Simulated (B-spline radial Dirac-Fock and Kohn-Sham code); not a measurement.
# Scattering functions of Hs³¹⁺

System: the Hs³¹⁺ ion in the configuration [Xe] 4f14 5d9 (predicted ground configuration).

Input file task.json (cfg lists n, l and occupation; rrms is the nuclear radius in fm):

```json
{"items": [{
  "Z": 108,
  "q": 31,
  "cfg": [[1, 0, 2], [2, 0, 2], [2, 1, 6], [3, 0, 2], [3, 1, 6], [3, 2, 10], [4, 0, 2], [4, 1, 6], [4, 2, 10], [4, 3, 14], [5, 0, 2], [5, 1, 6], [5, 2, 9]],
  "A": 269,
  "rrms": 5.9666,
  "do": ["scatter"],
  "s": [0.0, 0.05, 0.1, 0.15, 0.2, 0.25, 0.3, 0.35, 0.4, 0.45, 0.5, 0.6, 0.7, 0.8, 0.9, 1.0, 1.1, 1.2, 1.4, 1.6, 1.8, 2.0, 2.5, 3.0, 3.5, 4.0, 5.0, 6.0],
  "pz": [0, 0.1, 0.2, 0.3, 0.4, 0.5, 0.6, 0.8, 1.0, 1.2, 1.4, 1.6, 1.8, 2.0, 2.5, 3.0, 4.0, 5.0, 7.0, 10.0, 15.0, 20.0, 30.0, 40.0, 60.0, 100.0],
  "hv_scatter": [1000, 2000, 20000, 30000, 50000, 100000, 200000, 1000000]
}]}
```

Launch: `python xray_run.py task.json out`

Method: Dirac-Fock orbitals of the configuration average with a finite nucleus. Computed with an atomic code on a B-spline grid. f₀ is the Fourier transform of the spherical electron density, S the Waller-Hartree incoherent function, and s = sin θ/λ.

```
s (Å⁻¹)      f₀       S
      0  77.000   0.000
   0.05  76.841   0.129
    0.1  76.367   0.510
   0.15  75.589   1.125
    0.2  74.526   1.948
   0.25  73.200   2.945
    0.3  71.641   4.080
   0.35  69.881   5.314
    0.4  67.956   6.615
   0.45  65.902   7.952
    0.5  63.755   9.303
    0.6  59.321  11.983
    0.7  54.903  14.589
    0.8  50.693  17.110
    0.9  46.813  19.556
      1  43.324  21.928
    1.1  40.231  24.215
    1.2  37.505  26.395
    1.4  32.945  30.362
    1.6  29.220  33.774
    1.8  26.030  36.710
      2  23.244  39.304
    2.5  17.943  44.929
      3  14.798  49.781
    3.5  12.938  53.928
      4  11.524  57.296
      5   8.932  62.022
      6   6.894  65.163
```

f₀ starts at the number of electrons, 77, and has fallen to half at s ≈ 1.16 Å⁻¹. The sum of ⟨r²⟩ over the electrons is 8.658 bohr².
